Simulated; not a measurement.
Reaction (substitution at a C–C bond): `BCCCl` + HI → `ClCI` + `BC`

Computed with an electronic-structure code on PBE0-D4/def2-TZVP structures; ΔE is electronic, products minus reactants. CCSD(T)/CBS is the MP2 limit (def2-TZVPP, def2-QZVPP) plus CCSD(T) − MP2 in def2-TZVPP, frozen cores. This one scheme is used for every species. DFT in def2-TZVPP. HSE06 is defined as in plane-wave codes. Elements past krypton have def2 core potentials. For I outer-core shells are correlated without core-valence functions, which leaves a few kJ/mol of doubt a bond. One conformer a species, not always the lowest.

```json
{"level": "CAM-B3LYP-D4", "ΔE (kJ/mol)": "24.3"}
{"level": "PBE", "ΔE (kJ/mol)": "13.0"}
{"level": "BLYP", "ΔE (kJ/mol)": "9.1"}
{"level": "HSE06", "ΔE (kJ/mol)": "19.1"}
```

Q: What does CCSD(T)/CBS give? (Best estimate.)

A: The calculation gave: +17.1 kJ/mol. The listed levels differ from it by 7.2, -4.1, -8.0, 2.0 kJ/mol.

Largest T1 diagnostic among the species: 0.009.

In def2-TZVPP, CCSD(T) changes the Hartree–Fock value by −6.5 kJ/mol (the triples alone add −2.5 kJ/mol) and MP2 changes it by −11.9 kJ/mol. At CCSD(T), def2-SVP lies +25.4 kJ/mol from the extrapolated value and def2-TZVPP +6.4 kJ/mol.

CCSD(T)/CBS has its own doubt, a few kJ/mol and more with outer-core shells, so smaller differences from it don't rank the levels.

Wall times of runs on species here (2 to 10 atoms): CCSD(T)/def2-SVP single point (4 runs), 0.35 to 2.6 s each; PBE0-D4/def2-TZVP vibrational analysis (4 runs), 3.6 s to 2 min each. They ran on 2 to 4 threads of Arm Neoverse V1 or Arm Neoverse V2 (where recorded). Some hosts were shared, so the times are rough. The program was a development build.
